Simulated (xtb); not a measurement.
xtb input (GFN2-xTB):

```bash
xtb mol.xyz --gfn 2 --sp --chrg 1 --uhf 0
```
mol.xyz:
```
17

Si    -0.89084502    -0.01470586    -0.53103017
C     -1.96588386     1.46305852    -0.80826597
C     -1.38148978    -1.12723034     0.86194534
N      0.80697438     0.69225156    -0.03951663
Si     2.11766007    -0.53015496     0.47879592
H     -0.51519615    -0.72700875    -1.76462988
H     -2.94840737     1.13134698    -1.15384162
H     -1.56286978     2.13057062    -1.57219336
H     -2.12059203     2.03319871     0.11035020
H     -2.37658013    -1.52888296     0.65359907
H     -0.71075143    -1.97906679     0.98216184
H     -1.44156577    -0.59133203     1.81166557
H      1.15434301     1.23544182    -0.83326390
H      1.98345679    -1.62576179    -0.48982938
H      3.38576826     0.20536038     0.38365240
H      1.73580426    -0.89288058     1.84892009
H      0.67660094     1.37633559     0.70922846
```

End of the output:

```
         :::::::::::::::::::::::::::::::::::::::::::::::::::::
         ::                     SUMMARY                     ::
         :::::::::::::::::::::::::::::::::::::::::::::::::::::
         :: total energy             -16.403696266096 Eh    ::
         :: gradient norm              0.035445294851 Eh/a0 ::
         :: HOMO-LUMO gap              5.153383752146 eV    ::
         ::.................................................::
         :: SCC energy               -16.615956342273 Eh    ::
         :: -> isotropic ES            0.112865093412 Eh    ::
         :: -> anisotropic ES         -0.002539575468 Eh    ::
         :: -> anisotropic XC          0.000743333003 Eh    ::
         :: -> dispersion             -0.009834607808 Eh    ::
         :: repulsion energy           0.212260076177 Eh    ::
         :: add. restraining           0.000000000000 Eh    ::
         :: total charge               1.000000000000 e     ::
         :::::::::::::::::::::::::::::::::::::::::::::::::::::

           -------------------------------------------------
          |                Property Printout                |
           -------------------------------------------------

    * Orbital Energies and Occupations

         #    Occupation            Energy/Eh            Energy/eV
      -------------------------------------------------------------
         1        2.0000           -0.9324810             -25.3741
       ...           ...                  ...                  ...
         4        2.0000           -0.7237239             -19.6935
         5        2.0000           -0.7211739             -19.6241
         6        2.0000           -0.7045271             -19.1712
         7        2.0000           -0.6603268             -17.9684
         8        2.0000           -0.6394152             -17.3994
         9        2.0000           -0.6227712             -16.9465
        10        2.0000           -0.6144692             -16.7206
        11        2.0000           -0.6110474             -16.6274
        12        2.0000           -0.6107227             -16.6186
        13        2.0000           -0.5967444             -16.2382
        14        2.0000           -0.5949312             -16.1889
        15        2.0000           -0.5766380             -15.6911
        16        2.0000           -0.5692996             -15.4914 (HOMO)
        17                         -0.3799162             -10.3380 (LUMO)
        18                         -0.3592135              -9.7747
        19                         -0.3558605              -9.6835
        20                         -0.3332271              -9.0676
        21                         -0.3099250              -8.4335
        22                         -0.3016938              -8.2095
        23                         -0.2515731              -6.8457
        24                         -0.2417358              -6.5780
        25                         -0.2067060              -5.6248
        26                         -0.1833646              -4.9896
        27                         -0.1395806              -3.7982
       ...                                ...                  ...
        42                          0.5823356              15.8462
      -------------------------------------------------------------
                  HL-Gap            0.1893834 Eh            5.1534 eV
             Fermi-level           -0.4746079 Eh          -12.9147 eV

     #   Z          covCN         q      C6AA      α(0)
     1  14 Si       3.524     0.533    98.912    19.197
     2   6 C        3.654    -0.226    25.368     7.232
     3   6 C        3.654    -0.230    25.460     7.245
     4   7 N        3.329    -0.371    29.557     8.075
     5  14 Si       3.605     0.518    97.571    18.968
     6   1 H        0.916    -0.032     3.681     3.001
     7   1 H        0.924     0.080     1.983     2.202
     8   1 H        0.924     0.079     1.988     2.205
     9   1 H        0.924     0.084     1.938     2.177
    10   1 H        0.924     0.083     1.953     2.186
    11   1 H        0.924     0.080     1.975     2.198
    12   1 H        0.924     0.084     1.942     2.179
    13   1 H        0.860     0.198     1.118     1.656
    14   1 H        0.917    -0.028     3.598     2.967
    15   1 H        0.917    -0.025     3.525     2.936
    16   1 H        0.917    -0.027     3.572     2.956
    17   1 H        0.860     0.200     1.107     1.648

 Mol. C6AA /au·bohr⁶  :       2809.610933
 Mol. C8AA /au·bohr⁸  :      94595.206154
 Mol. α(0) /au        :         89.028084

Wiberg/Mayer (AO) data.
largest (>0.10) Wiberg bond orders for each atom

 ---------------------------------------------------------------------------
     #   Z sym  total        # sym  WBO       # sym  WBO       # sym  WBO
 ---------------------------------------------------------------------------
     1  14 Si   3.584 --     3 C    0.975     2 C    0.975     6 H    0.884
                             4 N    0.620
     2   6 C    3.986 --     1 Si   0.975     7 H    0.972     8 H    0.965
                             9 H    0.960
     3   6 C    3.986 --     1 Si   0.975    10 H    0.971    11 H    0.964
                            12 H    0.961
     4   7 N    3.448 --    13 H    0.960    17 H    0.958     5 Si   0.729
                             1 Si   0.620
     5  14 Si   3.436 --    14 H    0.901    16 H    0.901    15 H    0.898
                             4 N    0.729
     6   1 H    0.999 --     1 Si   0.884
     7   1 H    0.993 --     2 C    0.972
     8   1 H    0.994 --     2 C    0.965
     9   1 H    0.993 --     2 C    0.960
    10   1 H    0.993 --     3 C    0.971
    11   1 H    0.994 --     3 C    0.964
    12   1 H    0.993 --     3 C    0.961
    13   1 H    0.961 --     4 N    0.960
    14   1 H    0.999 --     5 Si   0.901
    15   1 H    0.999 --     5 Si   0.898
    16   1 H    0.999 --     5 Si   0.901
    17   1 H    0.960 --     4 N    0.958
 ---------------------------------------------------------------------------

Topologies differ in total number of bonds
Writing topology from bond orders to xtbtopo.mol
Note: The following floating-point exceptions are signalling: IEEE_UNDERFLOW_FLAG IEEE_DENORMAL
normal termination of xtb

molecular dipole:
                 x           y           z       tot (Debye)
 q only:        0.696       0.173       0.056
   full:        0.755       0.605       0.139       2.484
molecular quadrupole (traceless):
                xx          xy          yy          xz          yz          zz
 q only:        7.576      -1.750      -2.640       2.857      -1.794      -4.936
  q+dip:        5.408      -0.194      -1.539       0.778      -1.285      -3.869
   full:        7.481      -0.651      -1.811       2.390      -1.861      -5.670

           -------------------------------------------------
          | TOTAL ENERGY              -16.403696266096 Eh   |
          | GRADIENT NORM               0.035445294851 Eh/α |
          | HOMO-LUMO GAP               5.153383752146 eV   |
           -------------------------------------------------

------------------------------------------------------------------------
------------------------------------------------------------------------
 total:
 SCF:
```

It need not be the lowest isomer of its formula.
